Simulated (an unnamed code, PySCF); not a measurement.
System: CF$_{2}$, net charge 0, triplet state. SMILES: F[C]F
Geometry: optimised at B3LYP-D3(BJ)/def2-TZVP (unnamed code).

Wanted: vertical singlet-triplet gap (E(singlet) - E(triplet); the singlet is one closed-shell determinant, which may describe it poorly; each state is the SCF solution reached for its spin; for the singlet the Hartree-Fock reference is unstable and T1 is 0.018), in eV. Conventions: valence correlation only, UHF/UKS for unpaired electrons, spin-orbit terms neglected. Non-relativistic. CBS(X,Y): correlation extrapolated as X^-3; Hartree-Fock from the larger set. The bracket is a focal-point correction in the basis named.

```json
[
 {"level": "HF/aug-cc-pVTZ", "program": "unnamed code", "vertical singlet-triplet gap (eV)": "-0.82"},
 {"level": "PBE/def2-TZVPD", "program": "unnamed code", "vertical singlet-triplet gap (eV)": "-1.83"},
 {"level": "PBE0/def2-TZVPD", "program": "unnamed code", "vertical singlet-triplet gap (eV)": "-1.64"},
 {"level": "M06-2X/def2-TZVPD", "program": "PySCF", "vertical singlet-triplet gap (eV)": "-1.78"},
 {"level": "CAM-B3LYP/def2-TZVPD", "program": "unnamed code", "vertical singlet-triplet gap (eV)": "-1.80"},
 {"level": "B2PLYP/def2-TZVPD", "program": "unnamed code", "vertical singlet-triplet gap (eV)": "-1.88"},
 {"level": "RI-MP2/CBS(aug-cc-pVTZ,aug-cc-pVQZ)", "program": "unnamed code", "vertical singlet-triplet gap (eV)": "-1.94"},
 {"level": "CCSD/aug-cc-pVTZ", "program": "unnamed code", "vertical singlet-triplet gap (eV)": "-1.88"},
 {"level": "CCSD(T)/aug-cc-pVTZ", "program": "unnamed code", "vertical singlet-triplet gap (eV)": "-2.00"},
 {"level": "RI-MP2/CBS(aug-cc-pVTZ,aug-cc-pVQZ)+[CCSD(T)-MP2]/aug-cc-pVTZ", "program": "unnamed code", "vertical singlet-triplet gap (eV)": "-2.05"}
]
```
